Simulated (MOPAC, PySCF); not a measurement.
[Ti(CH3)2(Br)2], neutral singlet in the gas phase. 

Z-matrix (Å, degrees):
```
Ti
C 1 2.0422
H 2 1.1105 1 109.83
H 2 1.1113 3 109.89 1 119.32
H 2 1.1114 3 109.87 4 121.53
C 1 2.0422 2 104.72 3 -179.19
H 6 1.1105 1 109.82 2 -179.08
H 6 1.1113 7 109.90 1 119.33
H 6 1.1114 7 109.87 8 121.53
Br 1 2.3521 2 108.37 3 65.36
Br 1 2.3521 2 108.33 3 -63.70
```
Charge 0, multiplicity 1.

All levels are single points at this geometry (PBE-D3(BJ)/def2-SVP); Pople sets use spherical d functions. Orbital energies aren't observables, and empty levels follow the basis.

| level | HOMO (eV) | LUMO (eV) | gap (eV) | dipole (D) | vertical IE, Delta-SCF (eV) |
|---|---|---|---|---|---|
| B3LYP-D3(BJ)/def2-TZVP in PySCF | -8.19 | -2.92 | 5.27 | 1.93 | – |
| PBE-D3(BJ)/def2-TZVP in PySCF | -6.95 | -3.75 | 3.21 | 1.71 | – |
| TPSSh-D3(BJ)/def2-TZVP in PySCF | -7.67 | -3.23 | 4.43 | 1.89 | – |
| B3LYP/3-21G in PySCF | -8.04 | -2.68 | 5.36 | 2.39 | – |
| B3LYP/6-311+G** (LANL2DZ on Br, Ti) in PySCF | -8.36 | -3.23 | 5.12 | 2.47 | – |
| B3LYP/6-31G* (LANL2DZ on Ti) in PySCF | -8.21 | -3.02 | 5.19 | 2.39 | 10.12 |
| M06-2X/6-31G* (LANL2DZ on Ti) in PySCF | -9.67 | -2.01 | 7.66 | 2.80 | – |
| PBE/6-31G* (LANL2DZ on Ti) in PySCF | -6.98 | -3.79 | 3.20 | 2.17 | – |
| SVWN5/6-31G* (LANL2DZ on Ti) in PySCF | -7.03 | -3.96 | 3.08 | 2.18 | – |
| HF/3-21G in PySCF | -11.16 | 1.12 | 12.28 | 3.36 | – |
| HF/6-31G* (LANL2DZ on Ti) in PySCF | -11.29 | 0.89 | 12.18 | 3.08 | – |
| PM6 in MOPAC | -10.04 | -2.14 | 7.90 | 1.66 | – |
| PM7 in MOPAC | -9.72 | -1.80 | 7.92 | 1.03 | – |
